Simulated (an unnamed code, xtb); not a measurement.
GFN2-xTB against B3LYP (VWN5)-D3(BJ) for C4H8Cl2 (SMILES CC(CCl)CCl), multiplicity 1. Each level is taken at its own relaxed geometries (xtb for GFN2-xTB; the unnamed code for the rest; where no basis is named, def2-TZVP; DFT functionals carry a dispersion term only where D3 is named).

The structure compared is the lowest at B3LYP (VWN5)-D3(BJ) among those that both levels reach and that pass the checks made (modes over 15 cm⁻¹, clear bonding, no singlet with degenerate open orbitals and, where defined, T1 under 0.022 for singlets or 0.03 for open shells and <S²> within 0.1 of the pure value). Its geometry at B3LYP (VWN5)-D3(BJ):

```xyz
14

C      0.0120     1.3726     0.6174
C     -0.1115     0.1922    -0.3489
C      1.2176    -0.5098    -0.5901
Cl     1.9111    -1.2424     0.9153
C     -1.2042    -0.7515     0.1327
Cl    -1.5710    -2.0532    -1.0675
H      0.2917     1.0349     1.6159
H      0.7773     2.0709     0.2738
H     -0.9317     1.9154     0.6897
H     -0.4133     0.5755    -1.3307
H      1.9647     0.1916    -0.9536
H      1.1090    -1.3277    -1.2963
H     -0.9156    -1.2540     1.0527
H     -2.1363    -0.2145     0.2892
```
Charge 0, spin multiplicity 1.

```
quantity                               GFN2-xTB  B3LYP (VWN5)-D3(BJ)  GFN2-xTB − B3LYP (VWN5)-D3(BJ)
-------------------------------------  --------  -------------------  ------------------------------
mean Cl–C bond (Å)                        1.784                1.810                          -0.026
mean C–C bond (Å)                         1.526                1.525                          +0.001
mean C–H bond (Å)                         1.089                1.090                           0.000
highest mode (cm⁻¹)                        3054                 3153                             -99
harmonic zero-point energy (kcal/mol)     70.23                71.94                           -1.71
```

The ab initio and DFT runs are restricted. Only some starts were tried; other isomers or loose complexes may lie lower. Modes are matched by rank, not by symmetry. 

B3LYP (VWN5)-D3(BJ) is itself an approximate functional, so these are differences between two approximations. Differences are taken before rounding.
Bonds are judged by distance (1.2 times the sum of covalent radii, 1.32 for bridging hydrogen, 1.5 where pieces are held stiffly; atoms across a flat four-ring of two O, N, S or halogen bridges, and doubly bridged s-block atoms, are not joined).
